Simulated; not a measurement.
Reactions of CH7BrO2Si2, SMILES `CO[SiH](Br)O[SiH3]`.

Program: an electronic-structure code. Geometries: PBE0-D4/def2-TZVP. ΔE: electronic, gas phase. CCSD(T)/CBS is the MP2 limit (def2-TZVPP, def2-QZVPP) plus CCSD(T) − MP2 in def2-TZVPP, frozen cores. For Br, Ge outer-core shells are correlated without core-valence functions, which leaves a few kJ/mol of doubt a bond. Scalar relativity is left out up to krypton. Each species was taken in one conformer, which may not be the lowest.

(1) Order these by ΔE at CCSD(T)/CBS, lowest first. (An estimate is asked.)
A. `CO[SiH](Br)O[SiH3]` + `[NH2][AlH][SiH2]S` → `CS[SiH2][AlH][NH2]` + `O[SiH](Br)O[SiH3]`
B. `CO[SiH](Br)O[SiH3]` + `[OH][Ge][F]` → `[F][Ge][O][SiH3]` + `CO[SiH](O)Br`
C. `CO[SiH](Br)O[SiH3]` + `C=CC(F)Cl` → `C=C(C)C(F)Cl` + `O[SiH](Br)O[SiH3]`
D. `CO[SiH](Br)O[SiH3]` + `OC(O)(O)O` → `OC(O)(O)O[SiH3]` + `CO[SiH](O)Br`
E. `CO[SiH](Br)O[SiH3]` + `N[SiH](N)O` → `N[SiH](N)O[SiH3]` + `CO[SiH](O)Br`
F. `CO[SiH](Br)O[SiH3]` + `CN[SiH](O)O` → `CN([SiH3])[SiH](O)O` + `CO[SiH](O)Br`

Largest T1 diagnostic: 0.015, for `[OH][Ge][F]`.

## Answers

(1) C (-0.73 eV), A (-0.44 eV), E (0.00 eV), B (+0.08 eV), D (+0.24 eV), F (+0.57 eV).

Wall-clock times of runs on species here: PBE0-D4/def2-TZVP vibrational analysis (8 runs), 16 s to 3 min each. They ran on 2 to 4 threads of various AMD EPYC, Arm Neoverse and Intel Xeon processors (where recorded). Some shared hosts; development build.
